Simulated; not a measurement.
Reactions of C$_{2}$H$_{7}$BN$_{2}$Si, SMILES `CB(N)[SiH2]C#N`.

Isolated molecules relaxed with PBE0-D4/def2-TZVP; ΔE leaves out vibrations. CBS: MP2 limit from def2 TZ/QZ plus the TZ coupled-cluster correction, frozen cores. This one scheme is used for every species, atoms too. DFT in def2-TZVPP. Open shells (•) are unrestricted, without spin–orbit coupling. Spin–orbit coupling would lower the free atoms: a little for B, C, Si. def2 core potentials past Kr. For Te outer-core shells are correlated without core-valence functions, so the limit isn't a true one: a few kJ/mol of doubt a bond, and 10 to 20 or more in all where bonds break to atoms. Each species was taken in one conformer, which may not be the lowest.

```json
{"reaction": "`CB(N)[SiH2]C#N` → B• + 2 C• + 7 H• + 2 N• + Si•", "CCSD(T)/CBS(def2) (kJ/mol)": "5108"}
{"reaction": "`CB(N)[SiH2]C#N` + H₂O → `CB(N)[SiH2]O` + `C#N`", "CCSD(T)/CBS(def2) (kJ/mol)": "-25"}
{"reaction": "`CB(N)[SiH2]C#N` + `CSCF` → `N#C[SiH2]CF` + `CSB(C)N`", "CCSD(T)/CBS(def2) (kJ/mol)": "-80"}
{"reaction": "`CB(N)[SiH2]C#N` + `ClCCl` → `CB(N)CCl` + `N#C[SiH2]Cl`", "CCSD(T)/CBS(def2) (kJ/mol)": "-170"}
{"reaction": "`CB(N)[SiH2]C#N` + `CO[SiH2]Cl` → `CB(N)[SiH2]Cl` + `CO[SiH2]C#N`", "CCSD(T)/CBS(def2) (kJ/mol)": "17"}
{"reaction": "`CB(N)[SiH2]C#N` + `N[SiH3]` → `N#C[SiH2]N[SiH3]` + `CBN`", "CCSD(T)/CBS(def2) (kJ/mol)": "?"}
{"reaction": "`CB(N)[SiH2]C#N` + `PP` → `CB(N)P` + `N#C[SiH2]P`", "CCSD(T)/CBS(def2) (kJ/mol)": "?"}
{"reaction": "`CB(N)[SiH2]C#N` + `OBO` → `N#COBO` + `CB(N)[SiH3]`", "CCSD(T)/CBS(def2) (kJ/mol)": "?"}
{"reaction": "`CB(N)[SiH2]C#N` + H₂Te → `CB(N)[TeH]` + `N#C[SiH3]`", "CCSD(T)/CBS(def2) (kJ/mol)": "-60"}
```

(1) Fill in the missing values. (Estimate.)

Largest T1 diagnostic: 0.015, for `N#COBO`.

## Answers

(1) Computed: `CB(N)[SiH2]C#N` + `N[SiH3]` → `N#C[SiH2]N[SiH3]` + `CBN`: -72.9 kJ/mol; `CB(N)[SiH2]C#N` + `PP` → `CB(N)P` + `N#C[SiH2]P`: -38.1 kJ/mol; `CB(N)[SiH2]C#N` + `OBO` → `N#COBO` + `CB(N)[SiH3]`: +152.6 kJ/mol.

Wall times of runs on species here (3 to 13 atoms): PBE0-D4/def2-TZVPP single point (25 runs), 0.2 to 5.5 s each; PBE0-D4/def2-TZVP relaxation (25 runs), 0.8 to 59 s each; CCSD(T)/def2-TZVPP single point (25 runs), 0.3 s to 18 min each; PBE0-D4/def2-TZVP vibrational analysis (18 runs), 0.8 s to 3.9 min each. They ran on 2 to 4 threads of various AMD EPYC, Arm Neoverse and Intel Xeon processors (where recorded). Some hosts were shared, so the times are rough. The program was a development build.
